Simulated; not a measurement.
The fermium ion Fm65+, 35 electrons, occupied as [Ar] 3d10 4s2 4p5. All-electron calculation, non-relativistic Kohn-Sham, TPSS, spin-polarised, spherical densities, point nucleus; open shells are filled with parallel spins first (spin-orbit coupling, left out, can overturn this in heavy ions); meta-GGA in the generalised Kohn-Sham scheme; relativity is left out, which matters for an element this heavy. Program: a radial shooting solver on a logarithmic mesh with Libxc functionals.

Radial electron density D(r) = 4 pi r^2 rho(r):

r (bohr)   D(r) (e/bohr)  spin D(r)
0.0007179          4.069  0.0000233
0.0009054          6.233  0.0000438
0.001151           9.590  0.0000891
0.001463           14.56   0.000191
0.00186            21.74   0.000429
0.002346           31.38   0.000963
0.002982           44.67    0.00225
0.003791           61.46    0.00528
0.004819           81.02     0.0122
0.006078           100.6     0.0270
0.007726           118.2     0.0592
0.009822           128.7      0.124
0.01249            129.9      0.244
0.01575            124.6      0.432
0.02002            121.8      0.698
0.02545            132.9      0.959
0.03235            158.9       1.03
0.0408             181.1      0.730
0.05186            178.4      0.171
0.06593            155.1     0.0737
0.08382            148.6       1.06
0.1057             165.7       2.04
0.1344             154.4       1.17
0.1708             94.02   -0.00723
0.2172             49.91       2.27
0.2739             42.10       5.03
0.3482             26.49       3.63
0.4426             7.025      0.973
0.5626            0.6456     0.0892
0.7096           0.01908    0.00264
0.902          0.0001071  0.0000149

D(r) has 3 maxima, at r = 0.0113, 0.0449, 0.115 bohr, and minima at 0.0191, 0.0780 bohr, inside which lie 1.90, 11.32 electrons.

Run time: the calculation behind this needed 0.14 s (wall time) on one thread (processor not recorded).
